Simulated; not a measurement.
The numbers below are computed, except where a source is named.
Species: the neptunium ion Np+. Configuration: [Rn] 5f4 6d1 7s1. Level of theory: scalar-relativistic Kohn-Sham, PBEsol, spin-polarised, spherical densities, point nucleus; open shells are filled with parallel spins first (spin-orbit coupling, left out, can overturn this in heavy ions) (a radial shooting solver on a logarithmic mesh with Libxc functionals).

X-ray form factor f0, the Fourier transform of the density (f0(0) = 92):

sin(theta)/lambda (1/angstrom),f0 (electrons)
0.05,90.635
0.1,87.159
0.15,82.713
0.2,78.071
0.25,73.578
0.3,69.383
0.4,62.054
0.5,55.974
0.6,50.788
0.8,42.333
1,35.881
1.25,29.673
1.5,24.730
2,17.903

The calculation behind this took 0.4 s of wall time on one thread (processor not recorded).
